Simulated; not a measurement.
`C[O][GaH][SH]` + H₂O → `C[O][GaH][OH]` + H₂S  (formal hydrolysis of a Ga–S bond)

Isolated molecules relaxed with PBE0-D4/def2-TZVP; ΔE leaves out vibrations. CBS: MP2 limit from def2 TZ/QZ plus the TZ coupled-cluster correction, frozen cores. This one scheme is used for every species. DFT in def2-TZVPP. For Ga outer-core shells are correlated without core-valence functions, which leaves a few kJ/mol of doubt a bond. Scalar relativity is left out up to krypton. One conformer a species, not always the lowest.

```
             level  ΔE (kcal/mol)
            r2SCAN            7.8
  CCSD(T)/def2-SVP            4.9
SCS-MP2/def2-TZVPP            6.0
SCS-MP2/def2-QZVPP            6.6
```

(1) What does CCSD(T)/CBS give? (Estimate.)

Largest T1 diagnostic among the species: 0.015.

Answers

(1) The calculation gave: +8.2 kcal/mol. The listed levels differ from it by -0.4, -3.3, -2.2, -1.6 kcal/mol.

From BLYP to BHLYP (50 % exact exchange), in def2-TZVPP and without D4, ΔE moves by +0.9 kcal/mol. At CCSD(T), def2-SVP lies −3.3 kcal/mol from the extrapolated value and def2-TZVPP −1.3 kcal/mol.

CCSD(T)/CBS has its own doubt, a few kJ/mol and more with outer-core shells, so smaller differences from it don't rank the levels.

Wall times of runs on species here (3 to 9 atoms): PBE0-D4/def2-TZVPP single point (4 runs), 0.2 to 3 s each on 2 to 4 threads; PBE0-D4/def2-TZVP vibrational analysis (4 runs), 0.8 s to 2.4 min each on 2 to 4 threads, plus one NVIDIA H100 GPU for one of the runs. The processor was AMD EPYC 7R13 (where recorded). Some hosts and some GPUs were shared, so the times are rough. The program was a development build.
